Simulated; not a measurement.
Basis-set series for C3H9BO, SMILES `CCB(C)O`. The species carries charge 0 and has multiplicity 1. All single points use the PBE0-D4/def2-TZVP geometry. It is one conformer, not always the lowest.

```xyz
14

C    -1.091   -1.080    1.206
C    -0.581    0.220    0.598
B     0.473    0.092   -0.573
C     1.161    1.348   -1.213
O     0.838   -1.129   -1.057
H    -1.590   -1.707    0.459
H    -1.817   -0.907    2.003
H    -0.277   -1.669    1.641
H    -1.423    0.811    0.213
H    -0.146    0.859    1.377
H     1.610    1.134   -2.185
H     1.967    1.689   -0.552
H     0.476    2.194   -1.315
H     0.401   -1.855   -0.602
```

```json
{"functional": "PBE0-D4", "basis": "def2-SVP", "functions": "115", "energy (Eh)": "-219.46314", "HOMO (eV)": "-8.05", "LUMO (eV)": "0.92"}
{"functional": "PBE0-D4", "basis": "def2-QZVPP", "functions": "555", "energy (Eh)": "-219.72240", "HOMO (eV)": "-8.14", "LUMO (eV)": "0.39"}
{"functional": "ωB97M-V", "basis": "def2-SVP", "functions": "115", "energy (Eh)": "-219.59931", "HOMO (eV)": "-10.36", "LUMO (eV)": "3.01"}
{"functional": "ωB97M-V", "basis": "def2-QZVPP", "functions": "555", "energy (Eh)": "-219.87045", "HOMO (eV)": "-10.46", "LUMO (eV)": "1.51"}
```

Problem. Give the rows for def2-TZVPP. (Best estimate.)

Solution. The program gave:
```json
{"functional": "PBE0-D4", "basis": "def2-TZVPP", "functions": "281", "energy (Eh)": "-219.70961", "HOMO (eV)": "-8.13", "LUMO (eV)": "0.70"}
{"functional": "ωB97M-V", "basis": "def2-TZVPP", "functions": "281", "energy (Eh)": "-219.85804", "HOMO (eV)": "-10.44", "LUMO (eV)": "1.99"}
```

Positive LUMOs are unbound and depend on the basis.

Wall-clock times of runs on this molecule (14 atoms): PBE0-D4/def2-SVP single point, 1.1 s; wB97M-V/def2-SVP single point, 4.1 s; PBE0-D4/def2-QZVPP single point, 8 s; wB97M-V/def2-TZVPP single point, 12 s; wB97M-V/def2-QZVPP single point, 20 s; PBE0-D4/def2-TZVP vibrational analysis, 3.1 min. They ran on 4 threads of Arm Neoverse V2. The hosts were shared, so the times are rough. The program was a development build.
